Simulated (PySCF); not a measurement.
isocyanic acid (CHNO), singlet, geometry from GFN2-xTB.

Input for PySCF:
```python
from pyscf import gto, scf, dft

mol = gto.Mole()
mol.atom = '''
    N    -1.090199    0.195504    0.263220
    C     0.048134   -0.049398    0.013786
    O     1.145452   -0.105508   -0.338827
    H    -1.821018   -0.228081    0.785354
'''
mol.basis = '6-31g**'
mol.charge = 0
mol.spin = 0
mol.verbose = 4
mol.symmetry = True
mol.build()

mf = dft.RKS(mol)
mf.xc = 'r2scan'
mf.kernel()
mf.analyze()
```

Problem. What dipole moment does R2SCAN/6-31G** run with PySCF give?

Solution. 2.43 D

Problem. Give the nuclear repulsion energy at the level R2SCAN/6-31G**.

Solution. 59.9963 Eh

Problem. Give the number of basis functions at the level R2SCAN/6-31G**.

Solution. 47
